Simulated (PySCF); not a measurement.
AgCl, charge +1, doublet, at a GFN2-xTB geometry (such geometries of metal compounds can be far from the true shape) (the multiplicity is a formal guess) (core potentials on Ag); PBE0/def2-TZVP run with PySCF.

This input is right and runs as meant.

Here is a job for PySCF.
```python
from pyscf import gto, scf, dft

mol = gto.Mole()
mol.atom = '''
    Ag   -0.000000   -0.000000   -0.607686
    Cl    0.000000    0.000000    1.680074
'''
mol.basis = 'def2-tzvp'
mol.ecp = {'Ag': 'def2-tzvp'}
mol.charge = 1
mol.spin = 1
mol.verbose = 3
mol.build()

mf = dft.UKS(mol)
mf.xc = 'pbe0'
mf.kernel()
```

It converges to -606.70972 Eh.

Edit:
```diff
 mol.ecp = {'Ag': 'def2-tzvp'}
-mol.charge = 1
+mol.charge = 2
 mol.spin = 1
```

Question: Predict the outcome of the edited job.

Answer: The charge was typed as 2. The run stops with an error: `RuntimeError: Electron number 34 and spin 1 are not consistent`.

Edit:
```diff
 mol.atom = '''
-    Ag   -0.000000   -0.000000   -0.607686
-    Cl    0.000000    0.000000    1.680074
+Ag   -0.00000000   -0.00000000   -0.60768631
+CI    0.00000000    0.00000000    1.68007392
 '''
```

Question: Predict the outcome of the edited job.

Answer: The element symbol of atom 2 was typed as CI. The run stops with an error: `RuntimeError: Unsupported atom symbol CI`.

Edit:
```diff
 '''
-mol.basis = 'def2-tzvp'
-mol.ecp = {'Ag': 'def2-tzvp'}
+mol.basis = 'def-tzvp'
 mol.charge = 1
```

Question: What does the program do after this edit?

Answer: The basis name is misspelt as def-tzvp. The run stops with an error: `pyscf.lib.exceptions.BasisNotFoundError: def-tzvp`.

Edit:
```diff
 mf = dft.UKS(mol)
-mf.xc = 'pbe0'
+mf.XC = 'pbe0'
 mf.kernel()
```

Question: Predict the outcome of the edited job.

Answer: The functional was set on a name that is no attribute, so the default LDA ran. The run doesn't converge: `SCF not converged.`.
